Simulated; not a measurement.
# Molecular dynamics of C₂H₁₂BNSi₂

The input (input.yaml):

```yaml
crystal:
  periodic: [false, false, false]
  atoms:
    - { symbol: B, position_ang: [0.419158, -0.979791, -1.831303] }
    - { symbol: C, position_ang: [0.736543, -1.053967, -0.330543] }
    - { symbol: Si, position_ang: [2.619303, -0.942299, -0.1007] }
    - { symbol: Si, position_ang: [-0.049286, 0.427175, 0.551099] }
    - { symbol: "N", position_ang: [-1.828857, 0.289906, 0.367727] }
    - { symbol: C, position_ang: [-2.571916, 1.401213, 1.06686] }
    - { symbol: H, position_ang: [0.721537, -0.019705, -2.452402] }
    - { symbol: H, position_ang: [-0.126529, -1.858903, -2.401131] }
    - { symbol: H, position_ang: [0.37922, -1.985772, 0.14187] }
    - { symbol: H, position_ang: [3.118029, 0.322087, -0.617601] }
    - { symbol: H, position_ang: [3.283732, -2.035489, -0.793588] }
    - { symbol: H, position_ang: [2.936147, -1.031436, 1.317976] }
    - { symbol: H, position_ang: [0.527232, 1.659932, 0.006824] }
    - { symbol: H, position_ang: [0.217651, 0.395681, 1.983586] }
    - { symbol: H, position_ang: [-2.076406, 0.379692, -0.662368] }
    - { symbol: H, position_ang: [-2.342893, 2.434551, 0.703087] }
    - { symbol: H, position_ang: [-2.334565, 1.365752, 2.15048] }
    - { symbol: H, position_ang: [-3.6655, 1.242772, 0.951925] }
basis:
  gaussian: { orbitals: STO-3G }
hamiltonian:
  xc: pbe
  dispersion: d4
md:
  timestep: 0.5
  n_steps: 208
  ensemble: nve
  temperature: 500.0
  initial_velocities: maxwell_boltzmann
  seed: 568909
scf:
  lower_state_search: "off"
```

Command:

```bash
$ dft run input.yaml --threads 1 --pin off --max-ram 2048MiB --backend cpu --events-out ev --progress --plain --runs-dir out
```

It starts from a relaxed structure.

Output, in part (step lines, the closing report, with atoms numbered from 0):

```
md step     0: t =     0.00 fs  T =   500.0 K  F+E_penalty+E_count = -19940.18645614 eV  E_kin = 1.034080 eV  conserved = -19939.15237614 eV  (14 SCF iters)
[... lines left out ...]
Total energy: -19939.69950395 eV, -732.7704411565 hartree
Atom 0 at     0.427365    -0.865645    -1.813623 Å, force    -0.160476     0.648424     0.126158 eV/Å
Atom 1 at     0.757069    -1.064665    -0.344493 Å, force    -0.585430     0.180285     0.864593 eV/Å
Atom 2 at     2.627311    -0.921370    -0.144643 Å, force    -0.497594    -0.782826    -0.196886 eV/Å
Atom 3 at    -0.068096     0.344499     0.623788 Å, force     0.822704     0.844229     0.628026 eV/Å
Atom 4 at    -1.825921     0.251838     0.410152 Å, force    -1.360271     0.362900    -0.694488 eV/Å
Atom 5 at    -2.558392     1.462582     0.940915 Å, force     0.401446    -1.872261     1.671054 eV/Å
Atom 6 at     0.574322     0.227035    -2.258787 Å, force     0.066517    -0.284730    -0.167456 eV/Å
Atom 7 at    -0.011006    -1.706418    -2.483800 Å, force    -0.152812    -0.428694    -0.446872 eV/Å
Atom 8 at     0.443275    -2.013645     0.118456 Å, force    -0.040532    -0.202581    -0.308567 eV/Å
Atom 9 at     3.150609    -0.252699    -1.321601 Å, force     0.431374    -0.130044     0.035144 eV/Å
Atom 10 at     3.051056    -2.307946     0.092497 Å, force     0.344048     0.422878    -0.335744 eV/Å
Atom 11 at     2.865563    -0.166796     1.037907 Å, force     0.469412     0.528923     0.634619 eV/Å
Atom 12 at     0.594925     1.622722     0.242643 Å, force    -0.355095    -0.409913    -0.133265 eV/Å
Atom 13 at     0.114784     0.323184     2.100892 Å, force    -0.034883    -0.332871    -0.672087 eV/Å
Atom 14 at    -2.148618     0.262442    -0.609082 Å, force     0.651027    -0.440048     0.077688 eV/Å
Atom 15 at    -2.276135     2.390349     0.517878 Å, force     0.181447     2.083365    -1.521851 eV/Å
Atom 16 at    -2.316000     1.588576     1.987524 Å, force     0.615069    -0.083937     1.273776 eV/Å
Atom 17 at    -3.638703     1.323850     0.991013 Å, force    -0.795951    -0.103100    -0.833843 eV/Å
Dipole moment:     0.217985     0.138611     0.065595 e Å
```

The steps, from the saved trajectory:

```tsv
time (fs)	T (K)	potential energy less start (eV)	conserved less start (meV/atom)
0.0	500	0.000	0.00
3.0	276	0.468	0.27
6.0	187	0.649	0.14
9.0	168	0.691	0.24
12.0	295	0.427	0.13
15.0	279	0.459	0.18
18.0	270	0.479	0.22
21.0	319	0.375	0.09
24.0	205	0.615	0.25
27.0	243	0.533	0.09
30.0	226	0.572	0.24
33.0	311	0.392	0.10
36.0	196	0.633	0.24
39.0	206	0.611	0.18
42.0	263	0.493	0.12
45.0	275	0.469	0.19
48.0	289	0.437	0.10
51.0	209	0.607	0.23
54.0	224	0.574	0.17
57.0	244	0.534	0.20
60.0	285	0.448	0.14
63.0	272	0.474	0.13
66.0	232	0.558	0.20
69.0	239	0.542	0.13
72.0	189	0.647	0.23
75.0	222	0.578	0.17
78.0	271	0.476	0.16
81.0	254	0.512	0.16
84.0	229	0.563	0.13
87.0	217	0.590	0.23
90.0	304	0.408	0.09
93.0	194	0.636	0.23
96.0	170	0.685	0.19
99.0	236	0.550	0.18
102.0	304	0.409	0.14
```

All steps were run. The conserved energy stayed within 0.31 meV per atom of its start (net change 0.2 meV per atom), so the integration is sound. The temperature averaged 0.48 of the 500 K drawn at the start: a run that starts near a minimum puts about half its kinetic energy into the potential. A run of 0.1 ps of so small a system gives no equilibrium averages. Limits of this set-up: minimal basis.

The same pairs are bonded in the first frame and the last. Pairs count as bonded within 1.25 times the sum of covalent radii (0.12 Å more for H–H).

Last frame:

```xyz
18
Properties=species:S:1:pos:R:3
B 0.427 -0.866 -1.814
C 0.757 -1.065 -0.344
Si 2.627 -0.921 -0.145
Si -0.068 0.344 0.624
N -1.826 0.252 0.410
C -2.558 1.463 0.941
H 0.574 0.227 -2.259
H -0.011 -1.706 -2.484
H 0.443 -2.014 0.118
H 3.151 -0.253 -1.322
H 3.051 -2.308 0.092
H 2.866 -0.167 1.038
H 0.595 1.623 0.243
H 0.115 0.323 2.101
H -2.149 0.262 -0.609
H -2.276 2.390 0.518
H -2.316 1.589 1.988
H -3.639 1.324 0.991
```

The run took 9.5 min on 1 thread of Arm Neoverse V2, with other jobs on the host, peak memory 0.092 GiB.
